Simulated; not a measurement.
Species: C$_{3}$H$_{9}$AlO$_{2}$, charge 0, multiplicity 1. SMILES: C[O][Al]([CH3])[O]C

Atoms: C1, O2, Al3, C4, O5, C6, H7, H8, H9, H10, H11, H12, H13, H14, H15. Bonds: C1-O2, C1-H7, C1-H8, C1-H9, O2-Al3, Al3-C4, Al3-O5, C4-H10, C4-H11, C4-H12, O5-C6, C6-H13, C6-H14, C6-H15.

Optimised bond lengths (Å) and angles (degrees) at several levels: HF/def2-TZVP with the program; SVWN5/def2-TZVP with the program; PBE/def2-TZVP with the program; r2SCAN/def2-TZVP with the program; B3LYP-D3(BJ)/def2-TZVP with the program; PBE0/def2-TZVP with the program; wB97X-V/def2-TZVP with the program.

```
coordinate  HF/def2-TZVP  SVWN5/def2-TZVP  PBE/def2-TZVP  r2SCAN/def2-TZVP  B3LYP-D3(BJ)/def2-TZVP  PBE0/def2-TZVP  wB97X-V/def2-TZVP
----------  ------------  ---------------  -------------  ----------------  ----------------------  --------------  -----------------
C1-O2              1.382            1.387          1.409             1.403                   1.403           1.392              1.403
C1-H7              1.085            1.106          1.103             1.095                   1.094           1.096              1.096
C1-H8              1.087            1.109          1.105             1.098                   1.096           1.097              1.098
C1-H9              1.086            1.106          1.104             1.096                   1.095           1.096              1.097
O2-Al3             1.667            1.682          1.704             1.689                   1.689           1.685              1.690
Al3-C4             1.948            1.919          1.946             1.933                   1.938           1.935              1.937
Al3-O5             1.668            1.684          1.705             1.690                   1.690           1.686              1.691
C4-H10             1.085            1.100          1.098             1.092                   1.091           1.092              1.093
O2-C1-H7           110.1            110.6          109.8             109.7                   109.8           110.0              109.7
O2-C1-H8           112.2            113.1          112.9             112.5                   112.5           112.8              112.3
```
